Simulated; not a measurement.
Sg+, 105 electrons, occupied as [Rn] 5f14 6d1 7s1.5 7p2.5 (fractional occupations, a model configuration).

All-electron calculation, Dirac Kohn-Sham, LDA (Slater exchange, Perdew-Wang correlation), spin-unpolarised, spherical densities, finite nucleus; open shells fill j = l - 1/2 first; Fermi nuclear charge, rms radius 5.97 fm (estimated from 0.836 A^(1/3) + 0.57 fm). Program: a radial shooting solver on a logarithmic mesh with Libxc functionals.

Energy parts (eV):
| part | energy |
|---|---|
| total | -1108192.85 |
| kinetic | 1494072.53 |
| electron-nucleus | -2986978.15 |
| Hartree | 401271.89 |
| exchange-correlation | -16559.13 |

Orbitals (lengths in bohr, moments of r in powers of bohr; <r^-3> diverges for s and p1/2; r(max) is where P^2 peaks; r(90%) holds 90 % of the orbital's charge):
1s1/2: occ. 2; eigenvalue (eV) -165015.1; r(max) 0.006087; r(90%) 0.0206; <r> 0.01089
2s1/2: occ. 2; eigenvalue (eV) -32665.92; r(max) 0.03847; r(90%) 0.0718; <r> 0.04473
2p1/2: occ. 2; eigenvalue (eV) -31744.54; r(max) 0.02597; r(90%) 0.0611; <r> 0.03524
2p3/2: occ. 4; eigenvalue (eV) -23782.41; r(max) 0.03694; r(90%) 0.0775; <r^-3> 59860; <r> 0.04758
3s1/2: occ. 2; eigenvalue (eV) -8618.190; r(max) 0.1099; r(90%) 0.175; <r> 0.1177
3p1/2: occ. 2; eigenvalue (eV) -8175.680; r(max) 0.1005; r(90%) 0.167; <r> 0.1093
3p3/2: occ. 4; eigenvalue (eV) -6275.216; r(max) 0.1219; r(90%) 0.197; <r^-3> 15830; <r> 0.1313
3d3/2: occ. 4; eigenvalue (eV) -5577.822; r(max) 0.09253; r(90%) 0.175; <r^-3> 2859; <r> 0.1122
3d5/2: occ. 6; eigenvalue (eV) -5231.053; r(max) 0.09793; r(90%) 0.183; <r^-3> 1995; <r> 0.1184
4s1/2: occ. 2; eigenvalue (eV) -2386.931; r(max) 0.2433; r(90%) 0.363; <r> 0.2530
4p1/2: occ. 2; eigenvalue (eV) -2175.062; r(max) 0.2377; r(90%) 0.361; <r> 0.2489
4p3/2: occ. 4; eigenvalue (eV) -1645.660; r(max) 0.2776; r(90%) 0.418; <r^-3> 4509; <r> 0.2900
4d3/2: occ. 4; eigenvalue (eV) -1312.650; r(max) 0.2637; r(90%) 0.417; <r^-3> 788.3; <r> 0.2822
4d5/2: occ. 6; eigenvalue (eV) -1222.387; r(max) 0.2743; r(90%) 0.432; <r^-3> 531.6; <r> 0.2935
4f5/2: occ. 6; eigenvalue (eV) -783.5186; r(max) 0.2260; r(90%) 0.419; <r^-3> 141.7; <r> 0.2738
4f7/2: occ. 8; eigenvalue (eV) -757.6091; r(max) 0.2306; r(90%) 0.426; <r^-3> 129.7; <r> 0.2792
5s1/2: occ. 2; eigenvalue (eV) -590.8204; r(max) 0.4887; r(90%) 0.713; <r> 0.5064
5p1/2: occ. 2; eigenvalue (eV) -499.3300; r(max) 0.4953; r(90%) 0.735; <r> 0.5176
5p3/2: occ. 4; eigenvalue (eV) -354.1473; r(max) 0.5726; r(90%) 0.854; <r^-3> 1227; <r> 0.6018
5d3/2: occ. 4; eigenvalue (eV) -220.4409; r(max) 0.5983; r(90%) 0.936; <r^-3> 188.6; <r> 0.6469
5d5/2: occ. 6; eigenvalue (eV) -199.3619; r(max) 0.6215; r(90%) 0.976; <r^-3> 124.2; <r> 0.6742
5f5/2: occ. 6; eigenvalue (eV) -47.2028; r(max) 0.6980; r(90%) 1.31; <r^-3> 21.28; <r> 0.8498
5f7/2: occ. 8; eigenvalue (eV) -43.4774; r(max) 0.7127; r(90%) 1.35; <r^-3> 18.96; <r> 0.8731
6s1/2: occ. 2; eigenvalue (eV) -105.9106; r(max) 1.001; r(90%) 1.53; <r> 1.081
6p1/2: occ. 2; eigenvalue (eV) -76.0699; r(max) 1.065; r(90%) 1.68; <r> 1.174
6p3/2: occ. 4; eigenvalue (eV) -50.3070; r(max) 1.270; r(90%) 2.04; <r^-3> 203.5; <r> 1.419
6d3/2: occ. 1; eigenvalue (eV) -17.8122; r(max) 1.600; r(90%) 2.91; <r^-3> 17.70; <r> 1.937
6d5/2: occ. 0; eigenvalue (eV) -15.9045; r(max) 1.691; r(90%) 3.09; <r^-3> 11.02; <r> 2.057
7s1/2: occ. 1.5; eigenvalue (eV) -17.5587; r(max) 2.356; r(90%) 3.79; <r> 2.643
7p1/2: occ. 2; eigenvalue (eV) -11.3015; r(max) 2.750; r(90%) 4.56; <r> 3.144
7p3/2: occ. 0.5; eigenvalue (eV) -8.3111; r(max) 3.353; r(90%) 5.49; <r^-3> 23.99; <r> 3.802

The highest occupied level is 7p3/2 at -8.311 eV. The configuration is held as typed, so some empty levels lie below it. The density falls to 0.001 e/bohr^3 at r = 4.90 bohr. Summed over all electrons, <r^2> = 84.41 bohr^2, which gives a Langevin (diamagnetic) susceptibility term of -66.9 x 10^-6 cm^3/mol.

The run behind this took 0.28 s of wall time on one thread (processor not recorded).
